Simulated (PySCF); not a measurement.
Caution: the restricted solution is unstable towards spin-unrestricted or complex orbitals, so a lower solution exists.

# C2HS, SMILES `[S+]C#C` (charge 1, multiplicity 1)

Level of theory: PySCF with B3LYP-D3(BJ)/def2-TZVP.

```
Item                                   Value
-------------  -----------------------------
HOMO                               -13.89 eV
LUMO                               -12.69 eV
HOMO–LUMO gap                        1.19 eV
total energy                    -474.5964 Ha
cost           around 6 core-seconds (rough)
```

```xyz
4

C     -0.7442     0.0050    -0.0871
C      0.5023    -0.0032     0.0583
S      2.0545    -0.0126     0.2360
H     -1.8126     0.0108    -0.2071
```
Charge +1, spin multiplicity 1.
